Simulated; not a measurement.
Basis-set extrapolation for C5H12O4, SMILES `COC(OC)(OC)OC` (PBE0-D4/def2-TZVP geometry, frozen core, the Gaussian-basis code of the program). Multiplicity 1, RHF reference.

```tsv
	def2-TZVPP	def2-QZVPP
HF	-495.955464	-495.978239
MP2 correlation	-1.804059	-1.935081
CCSD(T) correlation	-1.933093	not run
```

Energies in hartree. Use E(X) = E(∞) + A·exp(−7.88·√X) for Hartree–Fock and E(X) = E(∞) + B·X^(−2.97) for correlation, with X = 3 and 4, and add CCSD(T) minus MP2 of the smaller set to the MP2 limit.

Question: What is the CCSD(T) energy at the basis-set limit?

Answer: HF limit: -495.978239 + (-0.022775) × 0.13774 = -495.98138. MP2 limit: -1.935081 + (-0.131022) × 0.74074 = -2.03213. Higher-order term: -1.933093 − (-1.804059) = -0.12903. Total: -498.14254 hartree, 6.91 eV below CCSD(T)/def2-TZVPP.

Wall-clock time of a run on this molecule: CCSD(T)/def2-TZVPP single point, 39 s. It ran on one NVIDIA H100 GPU, with 4 threads of AMD EPYC 7R13. Shared host and GPU; development build.
